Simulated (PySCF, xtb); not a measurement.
Sn(Pgl)(OH)3 (C3H6O3Sn), SMILES [Sn]([OH])([CH2]C#C)([OH])[OH]. Other conformers were not sampled.

Harmonic wavenumbers (cm⁻¹) from xtb 6.7.1 with GFN2-xTB at its own minimum, in rising order: 22, 60, 87, 114, 134, 145, 158, 176, 194, 271, 285, 289, 397, 466, 470, 497, 629, 648, 721, 777, 796, 805, 1014, 1054, 1079, 1370, 2254, 2973, 2975, 3393, 3641, 3642, 3647.

What does PBE0-D3(BJ)/def2-SVP in PySCF 2.14.0 give at its own minimum? (The exact figures need the calculation; the answer reports its results.)

27, 84, 105, 127, 159, 171, 187, 207, 237, 282, 348, 401, 595, 629, 640, 646, 672, 705, 724, 845, 855, 881, 992, 1120, 1126, 1415, 2233, 3092, 3162, 3487, 3856, 3877, 3892. Paired by order, the mean absolute difference is 81 cm⁻¹ and the zero-point energies are 50.3 and 54.0 kcal/mol.
